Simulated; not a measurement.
Computed with an electronic-structure code on PBE0-D4/def2-TZVP structures; ΔE is electronic, products minus reactants. CBS: MP2 limit from def2 TZ/QZ plus the TZ coupled-cluster correction, frozen cores. Functionals use def2-TZVPP. HSE06 is defined as in plane-wave codes. Each species was taken in one conformer, which may not be the lowest.

Reaction (formal exchange of groups at a B–C bond): `CBCSC` + ethanol → `CBCCO` + `CSC`

`CBCSC`:

Cartesian coordinates in Å:
```
C -1.580 1.061 -1.475
B -1.082 1.198 -0.012
C 0.004 0.285 0.647
S 0.725 -0.964 -0.423
C 1.844 -1.764 0.731
H -2.571 1.480 -1.656
H -1.518 0.048 -1.880
H -0.876 1.664 -2.073
H -1.505 2.080 0.688
H 0.788 0.927 1.070
H -0.476 -0.190 1.516
H 2.357 -2.559 0.188
H 1.299 -2.205 1.568
H 2.590 -1.061 1.110
```

`CCO`:

Cartesian coordinates in Å:
```
C -0.584 -0.213 0.669
C 0.637 0.174 -0.137
O 0.530 -0.182 -1.501
H -0.445 0.032 1.726
H -0.777 -1.284 0.584
H -1.472 0.323 0.320
H 1.518 -0.354 0.233
H 0.837 1.249 -0.030
H -0.244 0.255 -1.865
```

`CBCCO`:

```xyz
14

C     0.923   -0.075    1.766
B     0.454    0.966    0.706
C    -0.233    0.624   -0.655
C    -0.572   -0.822   -0.948
O    -1.068   -1.035   -2.255
H     0.525   -1.086    1.658
H     0.766    0.273    2.791
H     2.017   -0.143    1.659
H     0.681    2.128    0.920
H    -1.134    1.254   -0.733
H     0.421    1.017   -1.449
H     0.325   -1.443   -0.875
H    -1.282   -1.202   -0.199
H    -1.822   -0.456   -2.386
```

`CSC`:

```xyz
9

C    -0.032    0.982   -0.954
S    -0.966   -0.477   -0.485
C    -0.001   -0.999    0.937
H    -0.032    1.726   -0.154
H    -0.521    1.411   -1.829
H     0.996    0.726   -1.218
H    -0.002   -0.234    1.717
H    -0.470   -1.901    1.331
H     1.027   -1.234    0.653
```

| species | HSE06 energy (Eh) |
| --- | --- |
| `CBCSC` | -542.49372 |
| `CCO` | -154.91548 |
| `CBCCO` | -219.60345 |
| `CSC` | -477.80329 |

Q: Work out ΔE.

A: ΔE = (-219.60345) + (-477.80329) − (-542.49372) − (-154.91548) = 0.00246 Eh = +1.5 kcal/mol. CCSD(T)/CBS gives +1.7 kcal/mol.

Largest T1 diagnostic among the species: 0.010.

Leaving LDA and LC-ωPBE aside and taking each functional with its dispersion term where it has one, the values, not all of them listed here, spread over 0.4 kcal/mol, from ωB97X-V to revPBE-D4.

Wall-clock times of runs on species here (9 to 14 atoms): revPBE-D4/def2-TZVPP single point (4 runs), 1.6 to 2.6 s each on 2 to 4 threads; PBE0-D4/def2-TZVPP single point (4 runs), 2 to 4.4 s each on 2 to 4 threads; LC-wPBE/def2-TZVPP single point (2 runs), 2.8 to 3.2 s each on 4 threads; wB97X-V/def2-TZVPP single point (4 runs), 5.5 to 11 s each on 2 to 4 threads; CCSD(T)/def2-TZVPP single point (4 runs), 27 s to 5.7 min each on 2 to 4 threads; PBE0-D4/def2-TZVP vibrational analysis (4 runs), 63 s to 3.9 min each on 2 to 4 threads. They ran on Arm Neoverse V1 or virtual AMD Turin (where recorded). Some hosts were shared, and the program was a development build.
